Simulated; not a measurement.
Program: an electronic-structure code.

Input file:

```yaml
crystal:
  periodic: [false, false, false]
  atoms:
    - { symbol: Ge, position_ang: [0.500025, 0.033823, -0.31664] }
    - { symbol: F, position_ang: [0.383548, -0.127607, 1.371566] }
    - { symbol: Cl, position_ang: [2.55138, 0.027341, -0.817569] }
    - { symbol: Cl, position_ang: [-0.41053, 1.863401, -0.855533] }
    - { symbol: Cl, position_ang: [-0.504179, -1.606202, -1.193407] }
    - { symbol: "N", position_ang: [-2.977381, -0.058671, 1.622513] }
    - { symbol: H, position_ang: [-3.003494, -0.797613, 0.941982] }
    - { symbol: H, position_ang: [-2.945017, 0.814219, 1.126086] }
    - { symbol: H, position_ang: [0.650025, 0.133823, -0.31664] }
basis:
  gaussian: { orbitals: def2-SVP }
hamiltonian:
  xc: hf
neb:
  order_check: false
  images: 5
  f_tol: 0.03
  max_iterations: 8
  final_atoms:
    - { symbol: Ge, position_ang: [-0.52723135, -0.06252656, -0.57445866] }
    - { symbol: F, position_ang: [-0.60822805, 0.8652024, 3.09837958] }
    - { symbol: Cl, position_ang: [1.33957715, -0.88381464, 0.01629684] }
    - { symbol: Cl, position_ang: [-0.37194228, 2.02290329, -0.9468829] }
    - { symbol: Cl, position_ang: [-1.13907264, -1.03068486, -2.38142947] }
    - { symbol: "N", position_ang: [-1.71663779, -0.29855574, 0.77415714] }
    - { symbol: H, position_ang: [-1.89900348, -1.25968668, 1.01056136] }
    - { symbol: H, position_ang: [-2.59246707, 0.17871737, 0.63866927] }
    - { symbol: H, position_ang: [-1.0106945, 0.46844642, 2.38250784] }
  initial_path: idpp
```

Run as:

```bash
$ dft run input.yaml --threads 2 --pin off --max-ram 3072MiB --backend cpu --events-out ev --progress --plain --runs-dir out
```

What happens when this is run, and what is wrong with the input?

The last atom was typed 0.18 Å from the first. The program accepted the input, but its numbers aren't properties of this system. The calculation hadn't finished when its time ran out.

```
WARN: NEB end point (image 0): max|allowed force component| = 7.603e3 eV/Å (the criterion of neb.relax_end_points is 1.000e-2). That is over neb.f_tol: it is no minimum, so the barrier can be far off. Relax it first
NEB end point (image 6): max|allowed force component| = 2.241e-2 eV/Å (the criterion of neb.relax_end_points is 1.000e-2)
NEB iter   1: max|band force component| = 1.343e2 eV/Å  barrier→ = 0.0000 eV  barrier← = 873.8104 eV  Δτ_max = 0.2000 Å  (611 SCF iters)
NEB iter   2: max|band force component| = 2.265e1 eV/Å  barrier→ = 0.0000 eV  barrier← = 873.8104 eV  Δτ_max = 0.1994 Å  (312 SCF iters)
NEB iter   3: max|band force component| = 2.214e1 eV/Å  barrier→ = 0.0000 eV  barrier← = 873.8104 eV  Δτ_max = 0.1021 Å  (317 SCF iters)
NEB iter   4: max|band force component| = 7.513e0 eV/Å  barrier→ = 0.0000 eV  barrier← = 873.8104 eV  Δτ_max = 0.2000 Å  (308 SCF iters)
NEB iter   5: max|band force component| = 3.479e1 eV/Å  barrier→ = 0.0000 eV  barrier← = 873.8104 eV  Δτ_max = 0.0994 Å  (253 SCF iters)
NEB iter   6: max|band force component| = 1.861e1 eV/Å  barrier→ = 0.0000 eV  barrier← = 873.8104 eV  Δτ_max = 0.1988 Å  (229 SCF iters)
NEB iter   7: max|band force component| = 6.851e0 eV/Å  barrier→ = 0.0000 eV  barrier← = 873.8104 eV  Δτ_max = 0.1897 Å  (224 SCF iters)
Error: SIGTERM received: run cancelled behind 626 evaluations of the mean field
```

The run behind this (9 atoms in its input) was stopped at its time limit after 90 s of wall time on 2 threads of Intel Xeon 6975P-C (Granite Rapids), with a peak memory of 0.43 GiB. The host was shared with other jobs. The program was a development build.
